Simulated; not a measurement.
Correlation energies from several functionals, in hartree. Species: Eu [Xe] 4f7 6s2; Bi [Hg] 6p3; Mo+ [Kr] 4d5; Sb4+ [Kr] 4d10 5s1. Calculated with a radial shooting solver on a logarithmic mesh with Libxc functionals: non-relativistic Kohn-Sham, exchange-only PBE, spin-polarised, spherical densities, point nucleus. Every spin shell is full or empty, so the densities are truly spherical. Functionals are evaluated on that one density, not self-consistently.

| functional | Eu | Bi | Mo+ | Sb4+ |
|---|---|---|---|---|
| PW92 | -6.1704 | -8.6246 | -3.7951 | -4.6706 |
| VWN5 | -6.1965 | -8.6599 | -3.8127 | -4.6914 |
| Wigner | -3.2887 | -4.4144 | -2.0728 | -2.5228 |
| Chachiyo | -6.0870 | -8.5303 | -3.7392 | -4.6116 |
| PBE | -3.5192 | -5.0881 | -2.0702 | -2.5904 |
| PBEsol | -3.9670 | -5.6938 | -2.3547 | -2.9277 |
| P86 | -3.9827 | -5.7189 | -2.3465 | -2.9313 |
| PW91 | -3.7924 | -5.4571 | -2.2435 | -2.8039 |
| OP (B88) | -3.1529 | -4.3832 | -1.9286 | -2.3918 |
| TPSS | -3.5213 | -5.0837 | -2.0692 | -2.5909 |
| revTPSS | -3.5603 | -5.1274 | -2.0959 | -2.6179 |
| SCAN | -3.5663 | -5.1200 | -2.0698 | -2.5733 |
| r2SCAN | -3.5829 | -5.1377 | -2.0847 | -2.5873 |
| B95 | -4.3404 | -6.3059 | -2.4967 | -3.1855 |
| Tao-Mo | -3.4222 | -4.9729 | -1.9886 | -2.5048 |

Timing: 4 timed runs behind this took 0.19 to 0.31 s of wall time each, on one thread (processor not recorded).
